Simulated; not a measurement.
All-electron atom: neutral lutetium in [Xe] 4f14 5d1 6s1 6p1 (not the ground configuration).

Method: scalar-relativistic Kohn-Sham, SCAN, spin-polarised, spherical densities, finite nucleus; open shells are filled with parallel spins first (spin-orbit coupling, left out, can overturn this in heavy ions); meta-GGA in the generalised Kohn-Sham scheme; Fermi nuclear charge, rms radius 5.37 fm; computed with a radial shooting solver on a logarithmic mesh with Libxc functionals.

Energy parts (hartree):
part                       energy
total                 -14563.5665
kinetic                15909.7742
electron-nucleus      -35882.1089
Hartree                 5710.1455
exchange-correlation    -301.3773

Orbitals (lengths in bohr, moments of r in powers of bohr; <r^-3> diverges for s and p1/2):
\begin{tabular}{lrrrrr}
orbital & occ. & eigenvalue (hartree) & <r> & <r^-3> & <r^4> \\ \hline
1s up & 1 & -2326.670 & 0.01932 & - & 7.080e-07 \\
1s down & 1 & -2326.670 & 0.01932 & - & 7.080e-07 \\
2s up & 1 & -397.0113 & 0.08180 & - & 0.0001081 \\
2s down & 1 & -397.0103 & 0.08180 & - & 0.0001081 \\
2p up & 3 & -349.1428 & 0.07291 & 16860 & 0.00008353 \\
2p down & 3 & -349.1417 & 0.07291 & 16860 & 0.00008353 \\
3s down & 1 & -90.40774 & 0.2124 & - & 0.004008 \\
3s up & 1 & -90.40737 & 0.2124 & - & 0.004008 \\
3p down & 3 & -75.94675 & 0.2122 & 3705 & 0.004281 \\
3p up & 3 & -75.94651 & 0.2122 & 3705 & 0.004281 \\
3d up & 5 & -58.56987 & 0.1926 & 482.8 & 0.003344 \\
3d down & 5 & -58.56956 & 0.1926 & 482.8 & 0.003345 \\
4s down & 1 & -18.21592 & 0.4778 & - & 0.09645 \\
4s up & 1 & -18.21573 & 0.4778 & - & 0.09645 \\
4p down & 3 & -13.44901 & 0.5075 & 840.5 & 0.1284 \\
4p up & 3 & -13.44880 & 0.5075 & 840.5 & 0.1284 \\
4d up & 5 & -7.21306 & 0.5476 & 92.96 & 0.1976 \\
4d down & 5 & -7.21252 & 0.5475 & 92.98 & 0.1976 \\
5s down & 1 & -2.31995 & 1.169 & - & 3.541 \\
5s up & 1 & -2.31994 & 1.172 & - & 3.630 \\
5p up & 3 & -1.22865 & 1.404 & 103.8 & 8.158 \\
5p down & 3 & -1.21707 & 1.385 & 106.3 & 7.480 \\
4f up & 7 & -0.40646 & 0.7259 & 13.83 & 1.585 \\
4f down & 7 & -0.40113 & 0.7191 & 13.93 & 1.402 \\
6s up & 1 & -0.23118 & 3.482 & - & 302.5 \\
5d up & 1 & -0.11900 & 2.731 & 3.230 & 192.7 \\
6p up & 1 & -0.08471 & 4.874 & 6.910 & 1204 \\
\end{tabular}

The highest occupied level is 6p up at -2.305 eV. Spin moment in Bohr magnetons: 3.

Run time: the calculation behind this took 0.41 s of wall time on one thread (processor not recorded).
